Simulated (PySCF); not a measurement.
Ga2(mu-AsH2)2(H)4 (As2Ga2H8), SMILES [GaH2][AsH2].[GaH2][AsH2] (of the two monomers; the molecule is their bridged dimer), neutral, multiplicity 1. Atoms are numbered in the order given.

```xyz
12

Ga     0.7911    -1.0318     0.0430
Ga    -0.7911     1.0318     0.0430
As     0.2217     3.2253    -0.0958
H      1.5544     2.7072     0.4347
H     -0.2743     3.5729     1.3057
H      0.0000     0.0000     1.2241
H      2.3079    -0.6600     0.0488
As    -0.2217    -3.2253    -0.0958
H     -1.5544    -2.7072     0.4347
H      0.2743    -3.5729     1.3057
H     -2.3079     0.6600     0.0488
H      0.0000     0.0000    -1.1398
```
Charge 0, spin multiplicity 1.

Geometry: PBE0-D3(BJ)/def2-SVP. The isomer is the one that the SMILES or the coordinates give; other isomers of the formula were not compared.

The numbers are results of PBE0-D3(BJ)/def2-SVP (PySCF), not measurements.

Frequencies are harmonic and unscaled.

```tsv
mode	ν (cm⁻¹)	IR (km/mol)	moving atoms (share of kinetic energy)
1	32	0.3	Ga 48 %, As 44 %
2	49	0.3	Ga 48 %, As 47 %
3	75	0.0	As 54 %, Ga 34 %, H 12 %
4	83	1.9	H 89 %
5	87	0.5	H 91 %
6	205	0.0	Ga 76 %, As 22 %
7	262	8.2	Ga 50 %, As 47 %
8	278	0.3	H 91 %, Ga 9 %
9	284	0.0	Ga 71 %, As 27 %
10	411	155.0	H 98 %
11	521	37.4	H 98 %
12	528	18.3	H 96 %
13	547	4.2	H 97 %
14	591	4.8	H 96 %
15	627	40.3	H 97 %
16	657	0.1	H 98 %
17	706	49.0	H 100 %
18	730	359.4	H 98 %
19	988	14.0	H 99 %
20	988	19.1	H 99 %
21	1279	155.9	H 98 %
22	1285	219.7	H 100 %
23	1317	1115.3	H 99 %
24	1524	0.0	H 100 %
25	1998	0.1	H 99 %
26	2000	281.8	H 99 %
27	2208	9.2	H 99 %
28	2208	113.3	H 99 %
29	2225	5.4	H 99 %
30	2226	142.4	H 99 %
```
